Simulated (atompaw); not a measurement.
manganese (Mn): PAW (atompaw) pseudisation with PBE, scalar-relativistic reference atom.

Mn (Z = 25), PAW, made with atompaw 4.2.0.5 (PBE, scalar-relativistic). Core [Ar], reference 3d5 4s1.75 4p0.25. Waves: 4s (bound); 4s channel at 0.45 Ry; 4p (bound); 4p channel at 1.45 Ry; 3d (bound); 3d channel at 2.5 Ry; 4f channel at -0.2 Ry; 4f channel at 1.6 Ry. Local part: bessel scheme, radius 2.20 bohr. Core correction: smooth core density matched at 2.40 bohr. Augmentation charge: sinc compensation charge, radius 2.95 bohr; PAW radius 3.00 bohr; waves and projectors: bloechl.

All-electron outer shells of the reference configuration (PBE, scalar-relativistic, ld1.x):

| shell | level (eV) | outermost node (bohr) | outermost maximum (bohr) |
| --- | --- | --- | --- |
| 3s | -86.31 | 0.34 | 0.74 |
| 3p | -55.03 | 0.31 | 0.75 |
| 3d | -7.19 | – | 0.76 |
| 4s | -5.38 | 1.05 | 2.51 |
| 4p | -1.58 | 1.16 | 3.38 |

**Question.** Does this generation succeed?

**Answer.** No. atompaw 4.2.0.5 stopped with "atompaw: terminating projector 1000": the iteration for the Blöchl projector did not settle.

The atompaw run behind this lasted 6.6 s of wall time on one thread (processor not recorded).
